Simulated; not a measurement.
Reactions of C₂H₄BFO, SMILES `BC=C(O)F`.

Computed with an electronic-structure code on PBE0-D4/def2-TZVP structures; ΔE is electronic, products minus reactants. CCSD(T)/CBS adds triple-zeta CCSD(T) − MP2 to the extrapolated MP2 energy (def2 sets, frozen cores). This one scheme is used for every species. Double bonds are as drawn, so ΔE can hold a change between cis and trans. DFT in def2-TZVPP. One conformer a species, not always the lowest.

| reaction | CCSD(T)/CBS(def2) (eV) |
| --- | --- |
| `B/C=C(/O)F` + `C[SiH3]` → `B[SiH2]C` + `C=C(O)F` | 0.82 |
| `B/C=C(/O)F` + `CN[SiH2][SiH3]` → `BN(C)[SiH2][SiH3]` + `C=C(O)F` | -1.05 |
| `B/C=C(/O)F` + `C[SiH](F)P` → `BP[SiH](C)F` + `C=C(O)F` | ? |
| `B/C=C(/O)F` + `[OH][Al]([Cl])[Cl]` → `B[O][Al]([Cl])[Cl]` + `C=C(O)F` | -0.86 |
| `B/C=C(/O)F` + CH₃OH → `B/C=C(/O)OC` + H–F | -0.15 |
| `B/C=C(/O)F` + `OC(F)Cl` → `BOC(F)Cl` + `C=C(O)F` | ? |
| `B/C=C(/O)F` + `OCO` → `BOCO` + `C=C(O)F` | -0.90 |
| `B/C=C(/O)F` + `CC` → `CC/C=C(/O)F` + BH₃ | 0.99 |

Question: Fill in the missing values. (Best estimate.)

Answer: Computed: `B/C=C(/O)F` + `C[SiH](F)P` → `BP[SiH](C)F` + `C=C(O)F`: +0.07 eV; `B/C=C(/O)F` + `OC(F)Cl` → `BOC(F)Cl` + `C=C(O)F`: -0.75 eV.

Largest T1 diagnostic: 0.015, for `BP[SiH](C)F`.

Wall times of runs on species here (2 to 15 atoms): PBE0-D4/def2-TZVPP single point (20 runs), 0.15 to 11 s each; PBE0-D4/def2-TZVP vibrational analysis (17 runs), 1.2 s to 5.3 min each. They ran on 2 to 4 threads of various AMD EPYC, Arm Neoverse and Intel Xeon processors (where recorded). Some hosts were shared, and the program was a development build.
